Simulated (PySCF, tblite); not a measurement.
Isomers of C4H7F2NSi. Calculated harmonic vibrations of the isolated species, GFN2-xTB (tblite), most abundant isotopes, no scaling. Errors from tens to a few hundred cm⁻¹ against measured bands are possible. Modes of hydrogen on silicon can be 10 to 20 % off. One conformer each.

Electronic energies: PBE0/pcSseg-1 single points on the GFN2-xTB geometries (PySCF, gas phase).

```tsv
SMILES	electronic energy, lowest = 0 (kJ/mol)
FC(F)/C=C1/CN[SiH2]1	143.9
FC1(F)C=CCN[SiH2]1	86.4
CC[C@@](F)(C#N)[SiH2]F	0.0
```

Problem. How do GFN2-xTB zero-point energies change the relative energies?

Solution. 
| SMILES | ZPE (kJ/mol) | of it from modes above 1550 cm⁻¹ | electronic (kJ/mol) | with ZPE, lowest = 0 (kJ/mol) | lowest mode (cm⁻¹) | rings |
| --- | --- | --- | --- | --- | --- | --- |
| CC[C@@](F)(C#N)[SiH2]F | 268.2 | 133.1 | 0.0 | 0.0 | 54 | 0 |
| FC1(F)C=CCN[SiH2]1 | 270.0 | 129.0 | 86.4 | 88.2 | 45 | 1 |
| FC(F)/C=C1/CN[SiH2]1 | 266.9 | 128.4 | 143.9 | 142.6 | 22 | 1 |

The zero-point energies span 3.1 kJ/mol, from `FC(F)/C=C1/CN[SiH2]1` to `FC1(F)C=CCN[SiH2]1`. The order is unchanged.

Problem. And how do the electronic energies of GFN2-xTB itself compare?

Solution. `CC[C@@](F)(C#N)[SiH2]F` 0.0; `FC1(F)C=CCN[SiH2]1` 65.9; `FC(F)/C=C1/CN[SiH2]1` 129.9 kJ/mol, lowest = 0. Against the energies above, taken from the same isomer `CC[C@@](F)(C#N)[SiH2]F`, the largest difference is 20.5 kJ/mol.

Wall times with 15 atoms in the input: PBE0/pcSseg-1 NMR shielding in PySCF (3 runs), 26 to 77 s each. They ran on one thread of Arm Neoverse V1 or Intel Xeon at 2.5 GHz. The times give a sense of scale. The hosts were shared with other jobs.
